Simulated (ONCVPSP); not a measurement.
# Pseudopotential generation for neptunium: ONCV, PBE, scalar-relativistic.

| Item | Value |
| --- | --- |
| Element | Np |
| Generator | ONCVPSP 4.0.1 |
| Type | optimised norm-conserving Vanderbilt (ONCV) |
| Functional | PBE |
| Relativity | scalar-relativistic |
| Frozen core | [Xe] 4f14 5d10 |
| Valence charge | 15 |
| Reference configuration | 5f4 6s2 6p6 6d1 7s1 (charge +1) |
| Partial waves | 6s+7s: rc 2.60 bohr, ncon 5, nbas 9, qcut 5.8 1/bohr, 2 projectors; 6p: rc 2.40 bohr, ncon 4, nbas 7, qcut 4.9 1/bohr, 2 projectors, debl 0.7 Ha; 6d: rc 3.05 bohr, ncon 5, nbas 7, qcut 3.8 1/bohr, 1 projector; 5f: rc 0.40 bohr, ncon 4, nbas 8, qcut 31.2 1/bohr, 3 projectors, debl 2.4 Ha |
| Local potential | polynomial inside 0.35 bohr (lpopt 4, dvloc0 0 Ha) |
| Core correction | polynomial model core, fcfact 0.6 |

Q: Does the generator finish with these settings?

A: No. ONCVPSP 4.0.1 stopped with "oncvpsp: lschvkbb ERROR 4 3 100": the bound-state solver with the separable projectors failed. The 5f radius of 0.40 bohr lies inside the outermost node of the all-electron wave at 0.43 bohr.

Time and hardware: the ONCVPSP run behind this lasted 6.6 s of wall time on one thread (processor not recorded).
